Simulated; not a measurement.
Reactions of `BB(C)OC`.

Gas-phase electronic energies from the program, PBE0-D4/def2-TZVP geometries. CBS: MP2 limit from def2 TZ/QZ plus the TZ coupled-cluster correction, frozen cores. This one scheme is used for every species. Elements past krypton have def2 core potentials. For I, Mg, Sn outer-core shells are correlated without core-valence functions, which leaves a few kJ/mol of doubt a bond. Each species was taken in one conformer, which may not be the lowest. Close contacts that the SMILES don't draw, and that count in the energies: O···B 1.68 Å in `BCO`; I···B 2.66 Å in `BB(C)I`.

| reaction | CCSD/CBS(def2) (kcal/mol) |
| --- | --- |
| `BB(C)OC` + `C#CCS` → `COB(C)S` + `BCC#C` | -40.2 |
| `BB(C)OC` + `[CH2]1[NH][AlH]1` → `B[N]1[CH2][AlH]1` + `CBOC` | -40.5 |
| `BB(C)OC` + H–F → `COB(C)F` + BH₃ | -40.2 |
| `BB(C)OC` + `CCN[SiH3]` → `BN([SiH3])CC` + `CBOC` | -41.9 |
| `BB(C)OC` + `[NH2][Sn][SH]` → `C[S][Sn][NH2]` + `BB(C)O` | -6.5 |
| `BB(C)OC` + `BCO` → `BB(C)O` + `BCOC` | -3.8 |
| `BB(C)OC` + `CCC(C)=O` → `BB(C)CC` + `COC(C)=O` | 19.5 |
| `BB(C)OC` + `[OH][Mg][SH]` → `C[O][Mg][SH]` + `BB(C)O` | 1.8 |
| `BB(C)OC` + `N[SiH2]I` → `BB(C)I` + `CO[SiH2]N` | 7.0 |
| `BB(C)OC` + `F[B-]1(Cl)OC(C(F)(F)F)=CC(C(F)(F)F)=[O+]1` → `BB(F)OC` + `C[B-]1(Cl)OC(C(F)(F)F)=CC(C(F)(F)F)=[O+]1` | -4.3 |

Problem. Give the CCSD(T)/CBS values in the same order. (Best estimate.)

Solution. Computed: -40.4, -40.8, -39.5, -42.8, -7.1, -2.4, 19.3, 2.0, 5.9, -4.5 kcal/mol.

Largest T1 diagnostic: 0.016, for `[NH2][Sn][SH]`.

Wall times of runs on species here (2 to 20 atoms): PBE0-D4/def2-TZVP relaxation (28 runs), 0.76 s to 1.7 min each on 2 to 11 threads, plus one NVIDIA H100 GPU for 3 of the runs; PBE0-D4/def2-TZVP vibrational analysis (23 runs), 1.2 s to 7.2 min each on 2 to 4 threads. They ran on various AMD EPYC, Arm Neoverse and Intel Xeon processors (where recorded). Some hosts and some GPUs were shared, and the program was a development build.
